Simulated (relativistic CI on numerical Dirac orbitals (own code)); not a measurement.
# Line list: Electric-dipole lines, No51+

These numbers are calculated, not measured: Dirac-Coulomb-Breit CI, separate exchange-only KLI orbitals for each configuration, model QED (radiative potential, 1s self-energy scaled to tabulated hydrogen-like ionisation energies), unscaled Slater integrals (own radial code, finite nucleus).

CI space (outside the closed core [Ar] 3d10 4p6 4d10): 4s2 4f5, 4s2 4f4 5s, 4s2 4f4 5p, 4s2 4f3 5s2, 4s 4f6, 4s2 4f3 5s 5p, 4s2 4f3 5p2, 4s2 4f4 6s. Levels of other configurations are missing.

```tsv
λ vac (Å)	Lower	Upper	A (s⁻¹)	E lower (eV)	E upper (eV)
25.763	4s2 4f5 6H°_9/2 [15]	4s2 4f4 5s 6I_7/2 [199]	3.05e+05	45.249	526.497
26.066	4s2 4f5 6F°_9/2 [27]	4s2 4f4 5s 4I_9/2 [200]	2.35e+05	52.516	528.177
26.076	4s2 4f5 4D°_7/2 [24]	4s2 4f4 5s 6I_7/2 [199]	1.81e+06	51.032	526.497
26.217	4s2 4f5 4H°_9/2 [31]	4s2 4f4 5s 6I_7/2 [199]	3.12e+06	53.583	526.497
26.434	4s2 4f5 4D°_7/2 [41]	4s2 4f4 5s 4I_9/2 [200]	7.77e+04	59.141	528.177
26.733	4s2 4f5 4G°_7/2 [49]	4s2 4f4 5s 6I_7/2 [199]	7.11e+05	62.702	526.497
27.015	4s2 4f5 2H°_9/2 [53]	4s2 4f4 5s 6I_7/2 [199]	7.47e+05	67.548	526.497
27.199	4s2 4f5 2H°_9/2 [59]	4s2 4f4 5s 4I_9/2 [200]	3.76e+04	72.335	528.177
27.409	4s2 4f5 4H°_7/2 [64]	4s2 4f4 5s 6I_7/2 [199]	5.84e+05	74.142	526.497
27.430	4s2 4f5 2H°_11/2 [70]	4s2 4f4 5s 4I_9/2 [200]	3.76e+05	76.169	528.177
27.497	4s2 4f5 4I°_9/2 [76]	4s2 4f4 5s 4I_9/2 [200]	2.15e+05	77.276	528.177
27.927	4s2 4f5 2F°_7/2 [92]	4s2 4f4 5s 6I_7/2 [199]	1.12e+05	82.540	526.497
27.934	4s2 4f5 2H°_9/2 [93]	4s2 4f4 5s 6I_7/2 [199]	7.15e+04	82.649	526.497
28.038	4s2 4f5 2H°_11/2 [101]	4s2 4f4 5s 4I_9/2 [200]	6.83e+05	85.973	528.177
28.051	4s2 4f5 2F°_7/2 [97]	4s2 4f4 5s 6I_7/2 [199]	5.97e+04	84.506	526.497
28.091	4s2 4f5 2I°_11/2 [105]	4s2 4f4 5s 4I_9/2 [200]	2.98e+05	86.811	528.177
28.326	4s2 4f5 2H°_9/2 [109]	4s2 4f4 5s 6I_7/2 [199]	1.72e+05	88.795	526.497
28.550	4s2 4f5 2H°_9/2 [116]	4s2 4f4 5s 6I_7/2 [199]	1.35e+04	92.223	526.497
28.714	4s2 4f5 2F°_5/2 [122]	4s2 4f4 5s 6I_7/2 [199]	4.39e+05	94.714	526.497
28.994	4s2 4f5 4D°_5/2 [131]	4s2 4f4 5s 6I_7/2 [199]	6.33e+04	98.882	526.497
29.400	4s2 4f5 2G°_7/2 [149]	4s2 4f4 5s 6I_7/2 [199]	1.06e+04	104.777	526.497
29.565	4s2 4f5 4G°_11/2 [155]	4s2 4f4 5s 4I_9/2 [200]	6.64e+04	108.820	528.177
29.804	4s2 4f5 2F°_5/2 [158]	4s2 4f4 5s 6I_7/2 [199]	4.52e+04	110.499	526.497
29.894	4s2 4f5 2F°_5/2 [161]	4s2 4f4 5s 6I_7/2 [199]	4.61e+04	111.749	526.497
30.118	4s2 4f5 2F°_5/2 [167]	4s2 4f4 5s 6I_7/2 [199]	2.97e+04	114.837	526.497
30.139	4s2 4f5 2H°_11/2 [170]	4s2 4f4 5s 4I_9/2 [200]	2.26e+04	116.808	528.177
31.034	4s2 4f5 2F°_5/2 [181]	4s2 4f4 5s 6I_7/2 [199]	9.54e+03	126.982	526.497
31.400	4s2 4f5 2D°_5/2 [188]	4s2 4f4 5s 6I_7/2 [199]	1.11e+04	131.638	526.497
```

Terms are leading LS components. Brackets give the number of a level in order of energy, since labels repeat. The list gives strong lines, with weight on those to low levels, without lines whose two gauges differ by over a factor of 2.5, among the lowest 200 of 2907 levels, so that lines to higher ones, which can be the strongest, are missing. Levels whose partners in the same complex of configurations lie outside the list can be far off, and so can their lines. Rates are taken at the computed energies, electric ones in the length gauge.

At this charge energies of transitions that change n are usually good to better than 1 %, and those within a shell (Δn = 0) to a few per cent.

LS names give the leading component of a level, which can be under half, so a name can repeat, a term be missing and a line seem to break the LS rules.

Run time: the run behind this took 2.1 s (wall time) on one thread (processor not recorded).
